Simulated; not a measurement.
Program: an electronic-structure code.

Input:

```yaml
crystal:
  periodic: [false, false, false]
  atoms:
    - { symbol: Ta, position_ang: [0.002259, -0.050164, -0.010559] }
    - { symbol: Cl, position_ang: [2.226613, -0.210168, -0.011687] }
    - { symbol: F, position_ang: [0.114948, 0.340331, 1.891091] }
    - { symbol: F, position_ang: [0.151442, 0.325513, -1.796502] }
    - { symbol: F, position_ang: [-1.074686, 1.528866, 0.006769] }
    - { symbol: Cl, position_ang: [0.152259, 0.049836, -0.010559] }
basis:
  gaussian: { orbitals: def2-SVP }
hamiltonian:
  xc: pbe
  dispersion: d4
md:
  timestep: 2.0
  n_steps: 25
  ensemble: nvt_nose_hoover
  temperature: 700.0
  initial_velocities: maxwell_boltzmann
  seed: 909269
```

Launched with:

```bash
$ dft run input.yaml --threads 2 --pin off --max-ram 3072MiB --backend cpu --events-out ev --progress --plain --runs-dir out
```

**Question.** What happens when this is run, and what is wrong with the input?

**Answer.** The last atom was typed 0.18 Å from the first. The program accepted the input, but its numbers aren't properties of this system. The calculation hadn't finished when its time ran out.

```
WARN: mean field -34695.62740788 eV, -1275.0407896986 hartree, gradient 8.3e-6 eV, S^2 0.000000; 0 other end points of the search recorded, 0 dependent functions left out; starts or descents were cut at the limit of passes or no minimum was shown, so a lower state may exist
md step     0: t =     0.00 fs  T =   700.0 K  F+E_penalty+E_count = -18820.02555674 eV  E_kin = 0.361928 eV  conserved = -18819.66362874 eV  (148 SCF iters)
md step     1: t =     2.00 fs  T = 390195.9 K  F+E_penalty+E_count = -34695.66947783 eV  E_kin = 201.746902 eV  conserved = 3411467.85167377 eV  (1027 SCF iters)
Error: SIGTERM received: run cancelled behind 150 evaluations of the mean field
```

Cost: the PBE-D4/def2-SVP dynamics run behind this (6 atoms in its input) was stopped at its time limit after 90 s of wall time on 2 threads of Arm Neoverse V1, with a peak memory of 0.24 GiB. The host was shared with other jobs. The program was a development build.
